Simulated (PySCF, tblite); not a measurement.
Isomers of C4H17N3Si3. Computed values, GFN2-xTB/tblite, gas phase, harmonic and unscaled. The method is semi-empirical: single wavenumbers can be off by several per cent or more. Modes of hydrogen on silicon can be 10 to 20 % off. One conformer each.

Electronic energies: PBE0-D3(BJ)/def2-SVP at its own geometries (PySCF, gas phase).

```json
{"SMILES": "CCC[Si@@H]1N[SiH2]N[Si@@H](C)N1", "electronic energy, lowest = 0 (kcal/mol)": "0.2"}
{"SMILES": "N[SiH2]N([SiH3])[SiH2]N1CCCC1", "electronic energy, lowest = 0 (kcal/mol)": "52.6"}
{"SMILES": "CCC[Si@@H]1N[SiH2]N[Si@H](C)N1", "electronic energy, lowest = 0 (kcal/mol)": "2.1"}
{"SMILES": "CC(C)[Si@@H]1N[SiH2]N[Si@@H](C)N1", "electronic energy, lowest = 0 (kcal/mol)": "0.0"}
{"SMILES": "CC(C)(C)N1[SiH2]N[SiH2]N[SiH2]1", "electronic energy, lowest = 0 (kcal/mol)": "23.7"}
```

**Question.** How do GFN2-xTB zero-point energies change the relative energies?

**Answer.** 
| SMILES | ZPE (kcal/mol) | of it from modes above 1550 cm⁻¹ | electronic (kcal/mol) | with ZPE, lowest = 0 (kcal/mol) | lowest mode (cm⁻¹) | rings |
| --- | --- | --- | --- | --- | --- | --- |
| CC(C)[Si@@H]1N[SiH2]N[Si@@H](C)N1 | 132.4 | 70.5 | 0.0 | 0.0 | 24 | 1 |
| CCC[Si@@H]1N[SiH2]N[Si@@H](C)N1 | 132.7 | 70.4 | 0.2 | 0.5 | 29 | 1 |
| CCC[Si@@H]1N[SiH2]N[Si@H](C)N1 | 132.2 | 70.4 | 2.1 | 2.0 | 33 | 1 |
| CC(C)(C)N1[SiH2]N[SiH2]N[SiH2]1 | 131.0 | 67.8 | 23.7 | 22.3 | 41 | 1 |
| N[SiH2]N([SiH3])[SiH2]N1CCCC1 | 129.6 | 66.2 | 52.6 | 49.9 | 27 | 1 |

The zero-point energies span 3.1 kcal/mol, from `N[SiH2]N([SiH3])[SiH2]N1CCCC1` to `CCC[Si@@H]1N[SiH2]N[Si@@H](C)N1`. The order is unchanged.

**Question.** And how do the electronic energies of GFN2-xTB itself compare?

**Answer.** `CC(C)[Si@@H]1N[SiH2]N[Si@@H](C)N1` 15.4; `CCC[Si@@H]1N[SiH2]N[Si@@H](C)N1` 15.3; `CCC[Si@@H]1N[SiH2]N[Si@H](C)N1` 16.0; `CC(C)(C)N1[SiH2]N[SiH2]N[SiH2]1` 0.0; `N[SiH2]N([SiH3])[SiH2]N1CCCC1` 23.2 kcal/mol, lowest = 0. Against the energies above, taken from the same isomer `CC(C)[Si@@H]1N[SiH2]N[Si@@H](C)N1`, the largest difference is 44.8 kcal/mol. The two levels were optimised apart and needn't hold the same conformer.

**Question.** What do entropy and thermal enthalpy add at 298.15 K and 1 bar (rigid rotor, harmonic oscillator, one conformer each)?

**Answer.** 
```tsv
SMILES	point group	symmetry number	S (cal/(mol K))	H − H(0) (kcal/mol)	ZPE + H − H(0) − TS (kcal/mol)
CCC[Si@@H]1N[SiH2]N[Si@@H](C)N1	C1	1	128.5	10.78	105.1
CCC[Si@@H]1N[SiH2]N[Si@H](C)N1	C1	1	132.2	11.07	103.9
CC(C)(C)N1[SiH2]N[SiH2]N[SiH2]1	C1	1	118.5	9.93	105.6
N[SiH2]N([SiH3])[SiH2]N1CCCC1	C1	1	127.7	10.17	101.7
```

Not tabulated: `CC(C)[Si@@H]1N[SiH2]N[Si@@H](C)N1` (lowest mode only 24 cm⁻¹).

Wall times with 27 atoms in the input: PBE0-D3(BJ)/def2-SVP geometry optimisation in PySCF (5 runs), 21 to 33 min each. They ran on one thread of AMD EPYC or Intel Xeon at 2.5 GHz. Each time covers all that its run computed. The hosts were shared with other jobs.
